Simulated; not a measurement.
Values are calculated unless marked as measured or tabulated.
Task: The mean radii <r> (bohr) of the occupied orbitals of an atom or ion are listed with their occupations. Code: a radial shooting solver on a logarithmic mesh with Libxc functionals. Model: scalar-relativistic Kohn-Sham, exchange-only LDA, spin-polarised, spherical densities, point nucleus.

orbital  occ.      <r>
1s up       1  0.01341
1s down     1  0.01340
2s up       1  0.05542
2s down     1  0.05544
2p up       3  0.05148
2p down     2  0.05151

Name the element and its charge. Open shells, if any, are filled with parallel spins first.

Result: Z = 93, neptunium, charge +84: Np84+ in [He] 2s2 2p5. The 1s radius gives Z: for a bare nucleus <r> = (2 gamma + 1)/(2Z) with gamma = sqrt(1 - (Z/c)^2), 0.01327 bohr for Z = 93, and screening makes it slightly larger (0.01341 here). The occupations add up to 9, and the charge is Z minus that.

The run behind this took 0.09 s (wall time) on one thread (processor not recorded).
